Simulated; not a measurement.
One start relaxed at several levels (unnamed code in def2-TZVP; correlated levels with the program's default frozen cores; the program runs unrestricted): [BH3N]+, multiplicity 3.

```xyz
5

B      0.7695    -0.0786    -0.0234
N     -0.4894     0.0791     0.0050
H      1.9043    -0.2369    -0.0324
H     -1.0016     0.9688     0.1105
H     -1.1828    -0.7323    -0.0598
```
Charge +1, spin multiplicity 3.

MP2 started from a stationary point reached with r2SCANh/def2-TZVP; CCSD(T) started from a stationary point reached with r2SCANh/def2-TZVP. Bonds are judged by distance (1.2 times the sum of covalent radii, 1.32 for bridging hydrogen, 1.5 where pieces are held stiffly; atoms across a flat four-ring of two O, N, S or halogen bridges, and doubly bridged s-block atoms, are not joined).

The multiplicity alone is fixed; the levels may sit in different spatial states.

```json
[
 {"level": "r2SCANh", "first stationary point": "minimum", "lowering from it (kcal/mol)": "0.0", "final structure": "same bonds, bent, 119°", "point group": "Cs", "B–N bonds (Å)": "1.540", "B–H bonds (Å)": "1.180", "N–H bonds (Å)": "1.026 to 1.029", "lowest mode (cm⁻¹)": "271", "rough cost (core-s, shared machine)": "50"},
 {"level": "CAM-B3LYP", "first stationary point": "minimum", "lowering from it (kcal/mol)": "0.0", "final structure": "same bonds, bent, 120°", "point group": "Cs", "B–N bonds (Å)": "1.535", "B–H bonds (Å)": "1.179", "N–H bonds (Å)": "1.028 to 1.031", "lowest mode (cm⁻¹)": "327", "rough cost (core-s, shared machine)": "40"},
 {"level": "MP2", "first stationary point": "minimum", "lowering from it (kcal/mol)": "0.0", "final structure": "same bonds, bent, 119°", "point group": "Cs", "B–N bonds (Å)": "1.545", "B–H bonds (Å)": "1.178", "N–H bonds (Å)": "1.025 to 1.028", "lowest mode (cm⁻¹)": "406", "rough cost (core-s, shared machine)": "40 (from a pre-relaxed start)"},
 {"level": "CCSD(T)", "first stationary point": "minimum", "lowering from it (kcal/mol)": "0.0", "final structure": "same bonds, bent, 119°", "point group": "Cs", "B–N bonds (Å)": "1.550", "B–H bonds (Å)": "1.183", "N–H bonds (Å)": "1.029 to 1.032", "lowest mode (cm⁻¹)": "375", "rough cost (core-s, shared machine)": "800 (from a pre-relaxed start)"}
]
```

r2SCANh: At this level the state lies 90.5 kcal/mol above the end found at multiplicity 1.
r2SCANh: At the end point <S²> = 2.01.
CAM-B3LYP: At this level the state lies 97.5 kcal/mol above the end found at multiplicity 1.
CAM-B3LYP: At the end point <S²> = 2.00.
MP2: At this level the state lies 100.2 kcal/mol above the end found at multiplicity 1.
MP2, CCSD(T): At the end point <S²> of the reference = 2.01.
CCSD(T): At this level the state lies 96.2 kcal/mol above the end found at multiplicity 1.
